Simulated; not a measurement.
Consider the ligand exchange at the Si–C bond: `BCC(O)[SiH3]` + `S[SiH2]S` → `[SiH3]S[SiH2]S` + `BCCO`.

Program: an electronic-structure code. Geometries: PBE0-D4/def2-TZVP. ΔE: electronic, gas phase. CCSD(T)/CBS adds triple-zeta CCSD(T) − MP2 to the extrapolated MP2 energy (def2 sets, frozen cores). Functionals use def2-TZVPP. One conformer a species, not always the lowest.

`BCC(O)[SiH3]`:

```xyz
14

B     1.187    1.978    0.063
C    -0.037    1.031    0.229
C     0.250   -0.434   -0.047
O     0.668   -0.499   -1.414
Si   -1.251   -1.562    0.237
H     1.031    3.155   -0.095
H     2.302    1.553    0.171
H    -0.905    1.374   -0.345
H    -0.331    1.163    1.286
H     1.074   -0.750    0.611
H     0.953   -1.394   -1.613
H    -2.416   -1.056   -0.535
H    -1.603   -1.620    1.683
H    -0.923   -2.940   -0.230
```

`S[SiH2]S`:

```xyz
7

S    -0.271    0.410   -1.736
Si    0.396    0.140    0.275
S    -1.257    0.396    1.587
H     0.728   -0.320   -2.262
H     1.018   -1.203    0.383
H     1.363    1.176    0.712
H    -1.976   -0.600    1.041
```

`[SiH3]S[SiH2]S`:

```xyz
10

Si   -0.388   -1.684    0.016
S    -0.610   -0.271    1.605
Si    0.315    1.390    0.635
S    -0.493    1.882   -1.281
H    -0.387   -3.031    0.636
H    -1.498   -1.581   -0.962
H     0.901   -1.449   -0.689
H     0.058    2.551    1.516
H     1.766    1.135    0.469
H     0.335    1.058   -1.945
```

`BCCO`:

Cartesian coordinates in Å:
```
B -1.651 -0.056 -0.462
C -0.218 0.464 -0.181
C 0.787 -0.515 0.393
O 1.983 0.094 0.838
H -2.035 -1.104 -0.024
H -2.420 0.618 -1.085
H -0.391 1.272 0.555
H 0.188 0.993 -1.054
H 1.005 -1.302 -0.343
H 0.365 -1.010 1.270
H 2.388 0.545 0.092
```

Q: Is it downhill or uphill in electronic energy at CCSD(T)/CBS, and by how much? (Best estimate.)

A: Computed: Downhill: ΔE = -84.8 kJ/mol.

Q: What do these levels give: r2SCAN-D4, PBE0, MP2/def2-TZVPP, CCSD(T)/def2-TZVPP, HF/def2-QZVPP, MP2/CBS(def2)? (Estimate.)

A: the program gave: r2SCAN-D4 -86.2, PBE0 -86.6, MP2/def2-TZVPP -87.5, CCSD(T)/def2-TZVPP -81.8, HF/def2-QZVPP -86.5, MP2/CBS(def2) -90.5 kJ/mol.

Largest T1 diagnostic among the species: 0.012.

From PBE to PBE0 (25 % exact exchange), in def2-TZVPP and without D4, ΔE moves by −3.8 kJ/mol.

Wall-clock times of runs on species here (7 to 14 atoms): PBE0-D4/def2-TZVPP single point (4 runs), 1.6 to 4.5 s each on 2 to 4 threads; r2SCAN-D4/def2-TZVPP single point (4 runs), 2.4 to 7.5 s each on 2 to 4 threads; MP2/def2-QZVPP single point (4 runs), 15 to 54 s each on 2 to 4 threads; PBE0-D4/def2-TZVP relaxation (4 runs), 19 to 43 s each on 2 to 4 threads; CCSD(T)/def2-TZVPP single point (4 runs), 30 s to 5.7 min each on 2 to 4 threads; PBE0-D4/def2-TZVP vibrational analysis (2 runs), 74 to 75 s each on 2 threads. They ran on various Arm Neoverse and Intel Xeon processors (where recorded). Some hosts were shared, and the program was a development build.
